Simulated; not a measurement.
The einsteinium ion Es2+, 97 electrons, occupied as [Rn] 5f11.

Calculated with a radial shooting solver on a logarithmic mesh with Libxc functionals: scalar-relativistic Kohn-Sham, SCAN, spin-polarised, spherical densities, finite nucleus; open shells are filled with parallel spins first (spin-orbit coupling, left out, can overturn this in heavy ions); meta-GGA in the generalised Kohn-Sham scheme; Fermi nuclear charge, rms radius 5.85 fm (estimated from 0.836 A^(1/3) + 0.57 fm).

Energy parts (eV):
total: -919714.05
kinetic: 1117734.95
electron-nucleus: -2360149.34
Hartree: 337428.70
exchange-correlation: -14728.36

Orbitals (lengths in bohr, moments of r in powers of bohr; r(90%) holds 90 % of the orbital's charge):
orbital,occ.,eigenvalue (eV),r(90%)
1s down,1,-139144.8,0.0228
1s up,1,-139144.8,0.0228
2s up,1,-26828.66,0.0802
2s down,1,-26828.63,0.0802
2p up,3,-21663.87,0.0799
2p down,3,-21663.84,0.0799
3s up,1,-6957.215,0.194
3s down,1,-6956.866,0.194
3p up,3,-5542.983,0.207
3p down,3,-5542.575,0.207
3d up,5,-4448.115,0.195
3d down,5,-4447.741,0.195
4s up,1,-1865.054,0.406
4s down,1,-1864.765,0.406
4p up,3,-1403.210,0.445
4p down,3,-1402.961,0.445
4d up,5,-984.1861,0.471
4d down,5,-983.8795,0.471
4f up,7,-559.1297,0.476
4f down,7,-558.6318,0.476
5s up,1,-438.4412,0.815
5s down,1,-436.9092,0.814
5p up,3,-291.6184,0.928
5p down,3,-289.6964,0.928
5d up,5,-148.7651,1.10
5d down,5,-146.7143,1.10
6s up,1,-72.7819,1.83
6s down,1,-71.9126,1.83
6p up,3,-39.7696,2.35
6p down,3,-38.7992,2.37
5f up,7,-19.8553,1.83
5f down,4,-18.1098,1.87

The highest occupied level is 5f down at -18.110 eV. The electron density at the nucleus is 1.255e+07 e/bohr^3 (large components only). For comparison, the ionisation energy in NIST's Atomic Spectra Database is 22.7 eV (semi-empirical). In exact Kohn-Sham theory the highest level is minus the ionisation energy, but local and semilocal functionals leave it too shallow, through self-interaction and a potential that decays too fast; potentials with the right tail come closer.

Time and hardware: the run behind this took 0.39 s of wall time on one thread (processor not recorded).
